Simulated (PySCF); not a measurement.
Atoms are numbered as in `[CH3:1][Si@@H:2]([C:3]#[N:4])[S:5][SiH3:6]`. Each H is labelled by its parent atom.

Geometry: GFN2-xTB; GIAO shifts from PySCF 2.14, gas phase, non-relativistic, averaged over equivalent atoms.

At PBE0/cc-pVDZ (131 basis functions, 13 s wall time on 1 thread of an Arm Neoverse V2, shared host):
```tsv
atoms	δ (ppm)
C3	115.7
C1	0.2
Si2	-30.2
Si6	-50.6
N4	333.1
H(Si2)	5.15
H(Si6)	4.78
H(C1)	0.66
```

δ = σ(ref) − σ, references computed at the same level: ¹³C (σref 199.12) and ²⁹Si (σref 416.18) and ¹H (σref 31.75) against TMS; NH3 for ¹⁵N (σref 275.25).

Predict the values at mPW1PW91/pcSseg-1 on the same geometry.

Results:


```
 atoms  δ at mPW1PW91/pcSseg-1  change
    C3                   124.0    +8.3
    C1                    -0.2    -0.4
   Si2                   -30.5    -0.3
   Si6                   -56.6    -6.0
    N4                   362.8   +29.7
H(Si2)                    5.07   -0.08
H(Si6)                    4.76   -0.02
 H(C1)                    0.74   +0.08
```

δ = σ(ref) − σ, references computed at the same level: TMS for ¹³C (186.06 ppm) and ²⁹Si (347.91 ppm) and ¹H (31.77 ppm); NH3 for ¹⁵N (266.26 ppm).

The largest change is at N4 (nitrile nitrogen). Cost: 158 basis functions, 15 s wall time on 1 thread of an Arm Neoverse V2, shared host.

Experimental scales use liquid or dissolved standards, which lie at an offset from isolated NH3 (liquid NH3: subtract about 20 ppm). Unscaled 15N shifts of sp2 nitrogen come out 20 to 40 ppm too high even then.
